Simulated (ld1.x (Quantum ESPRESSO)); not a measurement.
## americium (Am): from the effect back to the setting (TM semilocal)

Base potential:

- Element: Am
- Generator: ld1.x (Quantum ESPRESSO) 7.5
- Type: norm-conserving Troullier–Martins (semilocal form)
- Functional: PBEsol
- Relativity: scalar-relativistic
- Frozen core: [Xe] 4f14 5d10
- Valence charge: 17
- Reference configuration: 5f7 6s2 6p6 6d0 7s2 7p0
- Partial waves: 6p (bound): rc 2.70 bohr; 6d (bound, empty): rc 2.40 bohr; 5f (bound): rc 1.10 bohr; 6s (bound): rc 1.75 bohr
- Local potential: the s channel
- Core correction: none

Occupied shells without a wave of their own: 7s. They enter only through the test configuration that unscreens the potential.

Cutoffs, loose and tight: the cutoffs (Ry, on a coarse ladder) from which the occupation-weighted sum of valence levels, in a spherical-Bessel basis at the reference potential, stays within 10 and 1 mRy of its value at 400 Ry. They do not see the model core or the augmentation charge, which bear on the density cutoff. Test errors are all-electron minus pseudo excitation energies from the reference, over the configurations 5f7 6s2 6p6 6d0 7s1 7p0; 5f7 6s2 6p6 6d0 7s0 7p0; 5f6 6s2 6p6 6d0 7s0 7p0; 5f7 6s2 6p6 6d1 7s0 7p0; 5f5 6s2 6p6 6d0 7s0 7p0; 5f7 6s2 6p5 6d0 7s2 7p0; 5f7 6s2 6p6 6d0.5 7s1.5 7p0; variants that change the core or the reference have their own tests.

Only the scale of all radii (base = 1) is moved (1 further runs of the sweep failed or gave no value and are left out):

| scale of all radii (base = 1) | bound ghosts | largest test error (meV) | median size of the test errors |
| --- | --- | --- | --- |
| 0.79 | none | -232 | 144.7 meV |
| 0.88 | none | -287 | 177.2 meV |
| 0.94 | none | -549 | 301.7 meV |
| 1.04 | none | -1634 | 714.2 meV |
| 1.37 | not determined | +16155 | 12639.7 meV |

Question: One more run gave bound ghosts: not determined; largest test error (meV): +16217; median size of the test errors: 12032.1 meV. Which value of the scale of all radii (base = 1) was used?

Answer: 1.29. The median size of the test errors moves one way along this sweep, from 144.7 meV at 0.79 to 12639.7 meV at 1.37, which places the run between 1.04 and 1.37.

Time and hardware: 7 timed runs behind this needed 5.5 to 9.2 s of wall time each (median 5.5 s), on one thread (processor not recorded).
